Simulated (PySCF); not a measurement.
How methods differ on the ionisation energy of Am⁸⁸⁺

Am⁸⁸⁺ [He] 2s2 2p3 (4S) → Am⁸⁹⁺ [He] 2s2 2p2 (3P), as a difference of total energies. Calculation: PySCF 2.14, in an even-tempered Gaussian basis (18 s from 80 bohr⁻², ratio 2.2; 13 p from 100 bohr⁻², ratio 2.2; 5 d from 380 bohr⁻², ratio 2.4; 5 f from 570 bohr⁻², ratio 2.4; 4 g from 860 bohr⁻², ratio 2.4); the spin-free X2C one-electron Hamiltonian (Gaussian nucleus). Correlated levels: nothing frozen; virtual orbitals above 40 to 60 times the deepest correlated orbital energy dropped. The calculations carry no spin-orbit coupling.

```json
{"method": "UHF", "ionisation energy (eV)": "29942.9"}
{"method": "LDA", "ionisation energy (eV)": "29930.5"}
{"method": "PBE", "ionisation energy (eV)": "29934.7"}
{"method": "PBE0", "ionisation energy (eV)": "29937.1"}
{"method": "r2SCAN", "ionisation energy (eV)": "29944.0"}
{"method": "M06-L", "ionisation energy (eV)": "29942.8"}
{"method": "B97-3", "ionisation energy (eV)": "29935.1"}
{"method": "MP2 (all electrons)", "ionisation energy (eV)": "29943.6"}
{"method": "SCS-MP2 (all electrons)", "ionisation energy (eV)": "29943.1"}
```

Spin-orbit coupling is strong in these open shells (close to jj coupling). The scalar numbers leave it out and a first-order estimate fails, so it can dominate the gap to the real levels.

For this ion Breit and QED terms and the two-electron picture change, all absent here, outweigh the differences among the correlated methods.

For comparison: 28500 ± 300 eV (theoretical estimate listed by NIST; NIST Atomic Spectra Database, ionization energies).
